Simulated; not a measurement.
Results of a calculation; reference values are marked as such.
In+, 48 electrons, occupied as [Kr] 4d10 5s2.

Code: a radial shooting solver on a logarithmic mesh with Libxc functionals. Model: Dirac Kohn-Sham, OLYP, spin-unpolarised, spherical densities, point nucleus.

Energy parts (hartree):
part                        energy
total                  -5885.35685
kinetic                 6184.32595
electron-nucleus      -14269.10535
Hartree                 2361.63944
exchange-correlation    -162.21689

Orbitals (lengths in bohr, moments of r in powers of bohr; r(90%) holds 90 % of the orbital's charge):
orbital  occ.  eigenvalue (hartree)   <1/r>  r(90%)     <r^2>  small-component weight
1s1/2       2             -1019.489   51.85  0.0534  0.001195                3.23e-02
2s1/2       2             -152.9710   12.00   0.198   0.01941                6.82e-03
2p1/2       2             -142.6873   11.98   0.178   0.01445                6.84e-03
2p3/2       4             -134.9397   11.19   0.185   0.01576                6.54e-03
3s1/2       2             -29.27177   4.230   0.513    0.1387                1.96e-03
3p1/2       2             -25.12277   4.138   0.511    0.1338                1.90e-03
3p3/2       4             -23.72094   3.945   0.526    0.1424                1.82e-03
3d3/2       4             -16.39218   3.789   0.508    0.1232                1.71e-03
3d5/2       6             -16.10432   3.740   0.513    0.1258                1.68e-03
4s1/2       2              -4.67766   1.643    1.23    0.8141                5.15e-04
4p1/2       2              -3.32213   1.524    1.33    0.9281                4.56e-04
4p3/2       4              -3.07772   1.462    1.37    0.9917                4.31e-04
4d3/2       4              -0.98344   1.155    1.82     1.616                2.85e-04
4d5/2       6              -0.95149   1.138    1.85     1.662                2.78e-04
5s1/2       2              -0.53508  0.5171    3.71     7.112                6.51e-05

The highest occupied level is 5s1/2 at -14.560 eV. For comparison, the ionisation energy in NIST's Atomic Spectra Database is 18.870 eV (measured). In exact Kohn-Sham theory the highest level is minus the ionisation energy, but local and semilocal functionals leave it too shallow, through self-interaction and a potential that decays too fast; potentials with the right tail come closer. Summed over all electrons, <r^2> = 40.60 bohr^2, which gives a Langevin (diamagnetic) susceptibility term of -32.2 x 10^-6 cm^3/mol.

Cost: the calculation behind this needed 0.12 s on one thread (processor not recorded).
